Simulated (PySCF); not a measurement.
One of the candidates below gave these computed data.

All candidates are C4H12BN.

| technique | computed result |
| --- | --- |
| Valence photoelectron | vertical ionisation energy: 8.87 eV [ΔSCF B3LYP/def2-SVPD] |
| NMR, other nuclei | isotropic shieldings of nuclei other than C and H, by class: 52 (1 B), 140 (1 N) ppm [GIAO B3LYP/pcSseg-1] |
| Dipole | 1.25 D [B3LYP/def2-SVPD] |
| UV, first state | lowest singlet excitation: 5.97 eV (208 nm, f = 0.014) [TDDFT B3LYP/def2-SVPD] |
| 1H NMR | chemical shifts (computed TMS as zero) by class: 2.67 (6 H), 0.42 (6 H) ppm [GIAO B3LYP/pcSseg-1] |
| Triplet | lowest triplet excitation (Tamm–Dancoff): 5.42 eV [TDA B3LYP/def2-SVPD] |
| Rotational structure | rotational constants A, B, C: 4.188, 3.018, 1.835 GHz [PBE0-D3(BJ)/def2-SVP] |
| Polarisability | 75.2 au [B3LYP/def2-SVPD] |
| 13C NMR | chemical shifts (computed TMS as zero) by class: 40.5 (2 C), 6.4 (2 C) ppm [GIAO B3LYP/pcSseg-1] |

Electronic properties: PySCF, gas phase, density fitting. Levels stand in brackets. Isolated species at its PBE0-D3(BJ)/def2-SVP geometry, gas phase. Each NMR value is the plain mean over a class of atoms that symmetry, rotation or inversion makes alike.

Problem. Which candidate is it?
A. `CC(C)(C)BN`
B. `CB(C)N(C)C`
C. `[NH3+][BH2-]C1CCC1`

Solution. B. It is `CB(C)N(C)C`. 4 carbons fall into 2 classes; from least to most shielded: carbon bonded to N and 3 H (40.5 ppm, 2 C), carbon bonded to B and 3 H (6.4 ppm, 2 C). Hydrogen classes from least to most shielded: 6 H on 2 like atoms (carbon bonded to N and 3 H) (2.67 ppm, a mean of values up to 1.0 ppm apart in this geometry), 6 H on 2 like atoms (carbon bonded to B and 3 H) (0.42 ppm). The other shieldings belong to: 52 ppm, boron bonded to 2 C and N; 140 ppm, nitrogen bonded to B and 2 C. By its constants the optimised geometry is an asymmetric top.

The others, at the same levels:
- `[NH3+][BH2-]C1CCC1` fails: its computed lowest singlet excitation is 5.49 eV (226 nm, f = 0.002) (against 5.97 eV), rotational constant A is 6.832 GHz (against 4.188 GHz) and smallest rotational constant is 1.962 GHz (against 1.835 GHz).
- `CC(C)(C)BN` fails: its computed 13C shifts are 27.8 (3 C), 22.1 (1 C) ppm, 1H shifts are 4.65 (1 H), 3.82 (2 H), 0.85 (9 H) ppm and rotational constant A is 4.387 GHz (against 4.188 GHz).

Each candidate is one conformer, not necessarily the lowest. The conformers computed, where there is a choice (atom-mapped SMILES and torsion angles):
- `[NH3+:1][BH2-:2][CH:3]1[CH2:4][CH2:5][CH2:6]1`: N1–B2–C3–C4 -167°
- `[CH3:1][C:2]([CH3:3])([CH3:4])[BH:5][NH2:6]`: C1–C2–B5–N6 0°, H–N6–B5–C2 180°, H–N6–B5–C2 0°

Wall-clock times with 18 atoms in the input: B3LYP/pcSseg-1 NMR shielding (2 runs), 14 to 16 s each; PBE0-D3(BJ)/def2-SVP geometry optimisation (3 runs), 33 to 91 s each; TDDFT B3LYP/def2-SVPD (2 runs), 67 s to 2.6 min each. They ran on one thread of Arm Neoverse V1 or Intel Xeon 6975P-C (where recorded). The times give a sense of scale, and aren't a controlled comparison. Some hosts were shared with other jobs.
